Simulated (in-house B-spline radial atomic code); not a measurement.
Configurations of Pu IV (Pu3+), with energies counted from [Rn] 5f5. Level of theory: Dirac-Hartree-Fock, average of configuration, Fermi nucleus of rms radius 5.8948 fm; calculated with a radial B-spline atomic code at the basis-set limit. Energies include first-order Breit, QED and recoil terms.

Occupations are held fixed; configurations that lie above the ionisation limit could autoionise.

```json
{"configuration": "[Rn] 5f4 6d1", "E - E(ref) (eV)": "4.7047", "highest orbital": "6d5/2", "its <r> (bohr)": "2.457"}
{"configuration": "[Rn] 5f4 5g1", "E - E(ref) (eV)": "23.753", "highest orbital": "5g7/2", "its <r> (bohr)": "6.803"}
{"configuration": "[Rn] 5f4 10d1", "E - E(ref) (eV)": "28.081", "highest orbital": "10d5/2", "its <r> (bohr)": "17.93"}
{"configuration": "[Xe] 4f14 5d10 5f5 6s2 6p5 8s1", "E - E(ref) (eV)": "39.344", "highest orbital": "8s1/2", "its <r> (bohr)": "5.881"}
{"configuration": "[Xe] 4f14 5d9 5f5 6s2 6p6 7p1", "E - E(ref) (eV)": "123.67", "highest orbital": "7p3/2", "its <r> (bohr)": "4.021"}
{"configuration": "[Xe] 4f14 5d9 5f5 6s2 6p6 8p1", "E - E(ref) (eV)": "132.53", "highest orbital": "8p3/2", "its <r> (bohr)": "6.961"}
{"configuration": "[Xe] 4f14 5d9 5f5 6s2 6p6 10s1", "E - E(ref) (eV)": "138.17", "highest orbital": "10s1/2", "its <r> (bohr)": "13.27"}
```

Problem. Order these further configurations by energy, lowest first.
A. [Rn] 5f4 6g1
B. [Rn] 5f4 8g1
C. [Xe] 4f14 5d9 5f5 6s2 6p6 7s1
D. [Xe] 4f14 5d10 5f5 6s2 6p5 7g1
E. [Xe] 4f14 5d9 5f5 6s2 6p6 10p1

Solution. A (26.414 eV), B (29.073 eV), D (49.017 eV), C (117.63 eV), E (138.9 eV).

Problem. How far above the reference does [Rn] 5f4 9d1 lie?

Solution. 26.474 eV; its least bound orbital is 9d5/2 with <r> = 13.01 bohr.

Problem. How far above the reference does [Xe] 4f14 5d10 5f5 6s2 6p5 10g1 lie?

Solution. 51.298 eV; its least bound orbital is 10g7/2 with <r> = 34.74 bohr.

Cost: 15 timed runs behind this took 2 to 8.4 s of wall time each (median 2.3 s), on one thread (processor not recorded).
